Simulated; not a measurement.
The numbers below are computed, except where a source is named.
S3+, configuration [Ne] 3s2 3p1 (the NIST ground configuration).

Level of theory: Dirac Kohn-Sham, exchange-only LDA, spin-unpolarised, spherical densities, finite nucleus; open shells fill j = l - 1/2 first; Fermi nuclear charge, rms radius 3.2611 fm (a radial shooting solver on a logarithmic mesh with Libxc functionals).

Energy parts (eV):
total: -10727.811
kinetic: 10789.481
electron-nucleus: -25153.597
Hartree: 4234.759
exchange: -598.454

Orbitals (lengths in bohr, moments of r in powers of bohr):
\begin{tabular}{lrrrr}
orbital & occ. & eigenvalue (eV) & <r> & <r^4> \\ \hline
1s1/2 & 2 & -2437.420 & 0.09715 & 0.0004166 \\
2s1/2 & 2 & -250.2352 & 0.4800 & 0.1364 \\
2p1/2 & 2 & -196.9468 & 0.4404 & 0.1268 \\
2p3/2 & 4 & -195.6796 & 0.4427 & 0.1291 \\
3s1/2 & 2 & -50.7768 & 1.526 & 11.10 \\
3p1/2 & 1 & -39.0608 & 1.667 & 16.86 \\
3p3/2 & 0 & -38.9261 & 1.672 & 17.05 \\
3d3/2 & 0 & -22.9126 & 2.023 & 42.43 \\
3d5/2 & 0 & -22.9054 & 2.024 & 42.49 \\
4s1/2 & 0 & -18.3087 & 3.526 & 281.6 \\
4p1/2 & 0 & -14.9504 & 3.961 & 458.1 \\
4p3/2 & 0 & -14.9168 & 3.970 & 462.0 \\
4f5/2 & 0 & -8.5744 & 4.990 & 1243 \\
4f7/2 & 0 & -8.5742 & 4.990 & 1243 \\
\end{tabular}

The highest occupied level is 3p1/2 at -39.061 eV. The electron density at the nucleus is 2928 e/bohr^3. The density falls to 0.001 e/bohr^3 at r = 3.12 bohr. Summed over all electrons, <r^2> = 10.59 bohr^2, which gives a Langevin (diamagnetic) susceptibility term of -8.38 x 10^-6 cm^3/mol.

The run behind this took 0.1 s (wall time) on one thread (processor not recorded).
